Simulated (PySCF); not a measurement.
Ionisation energy of Ra⁴⁷⁺ by level of theory

Ra⁴⁷⁺ [Kr] 4d5 [4d3/2^4 4d5/2^1, M_J = 5/2] → Ra⁴⁸⁺ [Kr] 4d4 [4d3/2^4, M_J = 0], as a difference of total energies. Computed with PySCF 2.14 in an even-tempered Gaussian basis (16 s from 6.6 bohr⁻², ratio 2.8; 14 p from 8.5 bohr⁻², ratio 2.8; 9 d from 8.5 bohr⁻², ratio 2.8; 3 f from 34 bohr⁻², ratio 3), with the two-component X2C-1e Hamiltonian. Correlated levels: [Ar] 3d10 frozen; the 90 highest virtual spinors dropped. "Screened" scales the spin-orbit matrix elements by Boettger's factors to mimic the two-electron term; Breit and QED terms are absent.

```csv
method,ionisation energy (eV)
GHF (spin-free),2575.7
GMP2 (spin-free),2575.5
GHF (screened spin-orbit),2544.1
GMP2 (screened spin-orbit),2543.9
```

Breit and QED terms and the two-electron picture change are absent.

The spin-free rows relax to the high-spin LS determinant and lack the spin-orbit shift.

The labels give the starting determinants; with spin-orbit coupling the two ends relaxed to ⟨J²⟩ = 8.75, ⟨L²⟩ = 6.85, ⟨S²⟩ = 2.80 and ⟨J²⟩ = 0.00, ⟨L²⟩ = 2.58, ⟨S²⟩ = 2.58.

For comparison: 2544 ± 4 eV (theoretical estimate listed by NIST; NIST Atomic Spectra Database, ionization energies).
